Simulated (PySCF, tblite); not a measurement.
Isomers of C2H10FNSi2. Computed with GFN2-xTB (tblite): harmonic, unscaled wavenumbers at the GFN2-xTB geometry, gas phase. This tight-binding method is rough: wavenumbers can miss measured ones by several per cent, in bad cases by 10 to 20. Modes of hydrogen on silicon can be 10 to 20 % off. One conformer each.

Electronic energies: PBE0/pcSseg-1 single points on the GFN2-xTB geometries (PySCF, gas phase).

```
              SMILES  electronic energy, lowest = 0 (kcal/mol)
CN(C)[Si@H](F)[SiH3]                                      37.0
  N[Si@H]([SiH3])CCF                                      60.4
  C[SiH2]C[Si@H](N)F                                       0.0
  CN[Si@H](C)[SiH2]F                                      28.6
CN([SiH3])[Si@H](C)F                                       7.1
```

How do GFN2-xTB zero-point energies change the relative energies?

```tsv
SMILES	ZPE (kcal/mol)	of it from modes above 1550 cm⁻¹	electronic (kcal/mol)	with ZPE, lowest = 0 (kcal/mol)	lowest mode (cm⁻¹)	rings
C[SiH2]C[Si@H](N)F	73.1	41.1	0.0	0.0	20	0
CN([SiH3])[Si@H](C)F	72.4	38.7	7.1	6.4	24	0
CN[Si@H](C)[SiH2]F	73.7	40.0	28.6	29.2	21	0
CN(C)[Si@H](F)[SiH3]	72.8	38.1	37.0	36.7	51	0
N[Si@H]([SiH3])CCF	72.1	39.4	60.4	59.5	26	0
```

The zero-point energies span 1.6 kcal/mol, from `N[Si@H]([SiH3])CCF` to `CN[Si@H](C)[SiH2]F`. The order is unchanged.

And how do the electronic energies of GFN2-xTB itself compare?

`C[SiH2]C[Si@H](N)F` 24.0; `CN([SiH3])[Si@H](C)F` 0.0; `CN[Si@H](C)[SiH2]F` 23.8; `CN(C)[Si@H](F)[SiH3]` 18.6; `N[Si@H]([SiH3])CCF` 67.6 kcal/mol, lowest = 0. Against the energies above, taken from the same isomer `C[SiH2]C[Si@H](N)F`, the largest difference is 42.4 kcal/mol.

Wall time of the runs with 16 atoms in the input: PBE0/pcSseg-1 NMR shielding in PySCF (5 runs), 23 to 46 s each. They ran on one thread of various AMD EPYC and Arm Neoverse processors. Each time covers all that its run computed. The hosts were shared, so the times are rough.
